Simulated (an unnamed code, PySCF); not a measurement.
ClTe (SMILES Cl[Te]), doublet, geometry from GFN2-xTB (the spin is typed, not shown lowest) (all electrons, no relativity). Base run: PySCF with CASSCF(5,4)/STO-3G.

PySCF was given this input:
```python
from pyscf import gto, scf, mcscf
import numpy

mol = gto.M(
    atom='''
Te   -0.00000000   -0.00000000   -0.57306072
Cl    0.00000000    0.00000000    1.75289162
''',
    basis='sto-3g',
    spin=1,
    verbose=4,
)

mf = scf.ROHF(mol)
mf.kernel()
mc = mcscf.CASSCF(mf, 4, 5)
mc.fix_spin_(ss=0.75)
mc.kernel()
occ = numpy.linalg.eigvalsh(mc.fcisolver.make_rdm1(mc.ci, mc.ncas, mc.nelecas))[::-1]
ss = mc.fcisolver.spin_square(mc.ci, mc.ncas, mc.nelecas)[0]
print('natural occupations', occ.round(4), ' <S^2>', round(ss, 4))
```

Programs used: unnamed code, PySCF; a row that names a program was run with it.

The base run was repeated with changes; each row names its change, and settings that it needs were set with it.

```tsv
change	ΔE vs base (kcal/mol)	natural occupations	<S^2> of the state
base	0.000	1.99 1.96 1.01 0.04	0.75
active space = 7 electrons, 5 orbitals	-1.71	1.99 1.99 1.96 1.01 0.05	0.75
orbitals = fixed (CASCI); correction = SC-NEVPT2	-0.387	2.00 1.97 1.00 0.04	0.75
state_average = 2 states	(withheld)	-	-
orbitals = fixed (CASCI)	(withheld)	2.00 1.97 1.00 0.04	0.75
correction = SC-NEVPT2	-1.50	1.99 1.96 1.01 0.04	0.75
fix_spin_ = off	0.568	2.00 1.96 1.00 0.04	0.75
solver = newton	0.000	1.99 1.96 1.01 0.04	0.75
code = unnamed	0.002	-	-
conv_tol = 1e-5	0.010	1.99 1.96 1.01 0.04	0.75
code = unnamed; correction = SC-NEVPT2, all electrons	-1.50	-	-
```

Q: Some entries are withheld; supply them.

A: 
- state_average = 2 states, ΔE vs base (kcal/mol): 1.58
- orbitals = fixed (CASCI), ΔE vs base (kcal/mol): 3.17

Active orbitals are taken around the Fermi level unless the row says otherwise; CASSCF can end in different local minima, and two programs can end on different orbitals. State-averaged rows give the lowest state.

Open shells are given as the SCF converged; they aren't shown to be the lowest states, and a large step between rows can be another state.
